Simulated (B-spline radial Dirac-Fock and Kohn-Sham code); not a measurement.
The computed values come from a radial finite-basis atomic code: Dirac-Fock orbitals of the configuration average with a finite nucleus.

Question: This computed X-ray form factor belongs to an atom or ion in its tabulated ground configuration. Which?

| sin θ/λ (Å⁻¹) | f₀ |
| --- | --- |
| 0.35 | 21.723 |
| 0.45 | 21.544 |
| 0.6 | 21.199 |
| 0.7 | 20.921 |
| 0.8 | 20.606 |
| 1.2 | 19.041 |
| 1.4 | 18.118 |
| 1.8 | 16.125 |
| 3 | 10.546 |

Answer: Th⁶⁸⁺, with 22 electrons in [Ar] 3d4. f₀ tends to the number of electrons as s goes to zero, which the first rows give only roughly, and the rate of fall reflects the nuclear charge, 90.

Question: This computed X-ray form factor belongs to an atom or ion in its tabulated ground configuration. Which?

```
sin θ/λ (Å⁻¹)     f₀
          0.1  7.999
         0.35  7.987
         0.45  7.979
          0.5  7.974
          0.9  7.915
          3.5  6.846
            4  6.544
            5  5.900
            6  5.244
```

Answer: Db⁹⁷⁺, with 8 electrons in [He] 2s2 2p4. f₀ tends to the number of electrons as s goes to zero, which the first rows give only roughly, and the rate of fall reflects the nuclear charge, 105.

Question: This computed X-ray form factor belongs to an atom or ion in its tabulated ground configuration. Which?

| sin θ/λ (Å⁻¹) | f₀ |
| --- | --- |
| 0.1 | 11.902 |
| 0.15 | 11.782 |
| 0.45 | 10.341 |
| 0.7 | 8.797 |
| 1.1 | 6.729 |
| 1.4 | 5.511 |
| 1.8 | 4.137 |
| 4 | 1.300 |
| 5 | 1.077 |

Answer: Ni¹⁶⁺, with 12 electrons in [Ne] 3s2. f₀ tends to the number of electrons as s goes to zero, which the first rows give only roughly, and the rate of fall reflects the nuclear charge, 28.

Question: This computed X-ray form factor belongs to an atom or ion in its tabulated ground configuration. Which?

| sin θ/λ (Å⁻¹) | f₀ |
| --- | --- |
| 0.15 | 17.855 |
| 0.25 | 17.603 |
| 0.45 | 16.762 |
| 0.8 | 14.525 |
| 1 | 13.051 |
| 1.1 | 12.316 |
| 1.2 | 11.601 |
| 2 | 7.422 |
| 3.5 | 4.664 |

Answer: Te³⁴⁺, with 18 electrons in [Ne] 3s2 3p6. f₀ tends to the number of electrons as s goes to zero, which the first rows give only roughly, and the rate of fall reflects the nuclear charge, 52.

Question: This computed X-ray form factor belongs to an atom or ion in its tabulated ground configuration. Which?

| sin θ/λ (Å⁻¹) | f₀ |
| --- | --- |
| 0.1 | 2.998 |
| 0.6 | 2.940 |
| 0.7 | 2.919 |
| 0.8 | 2.895 |
| 1 | 2.840 |
| 1.4 | 2.704 |
| 1.6 | 2.628 |
| 2.5 | 2.262 |
| 6 | 1.413 |

Answer: Rh⁴²⁺, with 3 electrons in [He] 2s1. f₀ tends to the number of electrons as s goes to zero, which the first rows give only roughly, and the rate of fall reflects the nuclear charge, 45.
